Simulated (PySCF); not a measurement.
Job file and geometry (Å, from GFN2-xTB) of an NMR shielding run on SMILES [CH3][GeH2][CH2]C#CC(=O)C=O, C6H8GeO2, GIAO PBE0/pcSseg-1 NMR shielding, non-relativistic, gas phase in PySCF 2.14.0, density-fitted response routines; density fitting, a coarse starting grid and PySCF grid level 2 are the driver's defaults:

```
$ OMP_NUM_THREADS=1 python probes_run.py task.json out

{"job": {"kind": "nmr", "xc": "PBE0", "basis": "pcSseg-1"}, "charge": 0, "multiplicity": 1}
C     -1.672113     1.219656     0.869426
Ge    -2.175817    -0.414180    -0.093305
C     -0.753719    -1.809678     0.188263
C      0.485395    -1.269716    -0.255942
C      1.496055    -0.736503    -0.654087
C      2.660304    -0.024585    -1.025368
O      3.454847    -0.319342    -1.892111
C      2.845418     1.256223    -0.207811
O      2.006533     1.743899     0.496138
H     -1.716241     1.057198     1.943787
H     -2.333211     2.045352     0.622211
H     -0.653895     1.502510     0.612076
H     -2.327777    -0.189579    -1.572363
H     -3.472905    -1.012210     0.397784
H     -0.991223    -2.733799    -0.339777
H     -0.699584    -2.016507     1.259172
H      3.840937     1.713292    -0.358004
```

**Question.** Write the output of this run.

**Answer.** 
```
coarse grid: 68632 points
cycle   1  E = -2459.5771765296  dE =  7.187e-01  |g| = 1.366e+00  |ddm| = 4.263e+00
cycle   2  E = -2458.7610405993  dE =  8.161e-01  |g| = 2.460e+00  |ddm| = 3.647e+00
cycle   3  E = -2459.8233752025  dE = -1.062e+00  |g| = 4.067e-01  |ddm| = 2.870e+00
cycle   4  E = -2459.8497652686  dE = -2.639e-02  |g| = 1.310e-01  |ddm| = 4.001e-01
cycle   5  E = -2459.8519306861  dE = -2.165e-03  |g| = 5.309e-02  |ddm| = 1.348e-01
cycle   6  E = -2459.8524476023  dE = -5.169e-04  |g| = 1.431e-02  |ddm| = 5.101e-02
cycle   7  E = -2459.8524850510  dE = -3.745e-05  |g| = 3.156e-03  |ddm| = 1.461e-02
cycle   8  E = -2459.8524865699  dE = -1.519e-06  |g| = 1.504e-03  |ddm| = 3.786e-03
final grid: 145680 points
cycle   9  E = -2459.8525040731  dE =  2.141e-06  |g| = 3.399e-03  |ddm| = 6.469e-03
cycle  10  E = -2459.8524914517  dE =  1.262e-05  |g| = 7.994e-03  |ddm| = 9.196e-03
cycle  11  E = -2459.8525068310  dE = -1.538e-05  |g| = 3.819e-04  |ddm| = 6.534e-03
cycle  12  E = -2459.8525068584  dE = -2.745e-08  |g| = 6.743e-05  |ddm| = 3.122e-04
cycle  13  E = -2459.8525068593  dE = -9.118e-10  |g| = 1.594e-05  |ddm| = 6.291e-05
converged SCF energy = -2459.8525068593

GIAO shielding tensors (ppm)
atom      isotropic    diamagn.    paramagn.     s11        s22        s33       span
  0 C      194.044     251.859     -57.815    187.023    196.646    198.462     11.439
  1 Ge    1454.428    2755.507   -1301.079   1347.899   1459.965   1555.421    207.522
  2 C      180.757     258.072     -77.316    170.585    179.055    192.630     22.045
  3 C       65.412     262.662    -197.250    -13.893     12.785    197.342    211.235
  4 C      101.955     259.549    -157.594     21.437     29.157    255.271    233.835
  5 C        7.165     259.253    -252.088    -89.760     24.033     87.223    176.983
  6 O     -335.428     396.516    -731.944   -888.585   -495.133    377.433   1266.018
  7 C      -10.239     246.896    -257.136    -99.991     -5.310     74.583    174.574
  8 O     -366.671     407.101    -773.772  -1003.533   -467.468    370.988   1374.521
  9 H       31.212      30.217       0.995     26.201     27.929     39.507     13.306
 10 H       31.319      28.828       2.492     25.820     27.729     40.408     14.588
 11 H       29.883      32.712      -2.829     22.958     28.431     38.261     15.303
 12 H       27.564      29.739      -2.176     21.198     22.509     38.984     17.786
 13 H       27.382      28.825      -1.443     20.802     21.994     39.350     18.548
 14 H       29.492      29.419       0.073     23.559     27.261     37.655     14.096
 15 H       29.531      31.438      -1.907     25.037     27.281     36.275     11.237
 16 H       22.555      26.906      -4.350     21.667     22.593     23.406      1.739
```

Relativistic effects, spin–orbit coupling among them, are left out; they matter for Ge and for the light atoms bonded to it.

Size and cost of the density-fitted run: 217 basis functions, 56 s wall time on 1 thread of an Arm Neoverse V1, shared host; peak memory 0.97 GiB.
